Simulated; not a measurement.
Program: an electronic-structure code. Geometries: PBE0-D4/def2-TZVP. ΔE: electronic, gas phase. CCSD(T)/CBS adds triple-zeta CCSD(T) − MP2 to the extrapolated MP2 energy (def2 sets, frozen cores). DFT in def2-TZVPP. Scalar relativity is left out up to krypton. Each species was taken in one conformer, which may not be the lowest.

`B[CH](C)[ZnH]` + `BCCN` → `N[CH2][ZnH]` + `BCC(B)C`  (redistribution)

| level | ΔE (eV) |
| --- | --- |
| PBE | 0.47 |
| CCSD/CBS(def2) | 0.63 |

**Question.** What does CCSD(T)/CBS give? (Estimate.)

**Answer.** The calculation gave: +0.57 eV. The listed levels differ from it by -0.10, 0.06 eV.

Largest T1 diagnostic among the species: 0.014.

The D4 term adds −0.05 eV with B3LYP and −0.03 eV with PBE0; it sums over pairs of atoms, weighted by their polarisabilities, and B3LYP, whose exchange is more repulsive, gets the larger term. In def2-TZVPP, CCSD(T) changes the Hartree–Fock value by −0.44 eV (the triples alone add −0.06 eV) and MP2 by −0.57 eV.

B3LYP here is the variant with VWN-RPA as its local correlation; programs differ in this.

Wall-clock times of runs on species here (8 to 15 atoms): PBE0-D4/def2-TZVPP single point (4 runs), 2.3 to 3.4 s each; CCSD(T)/def2-TZVPP single point (2 runs), 5.7 to 7.2 min each. They ran on 2 to 4 threads of Arm Neoverse V2 or Intel Xeon Platinum 8488C. The hosts were shared, and the program was a development build.
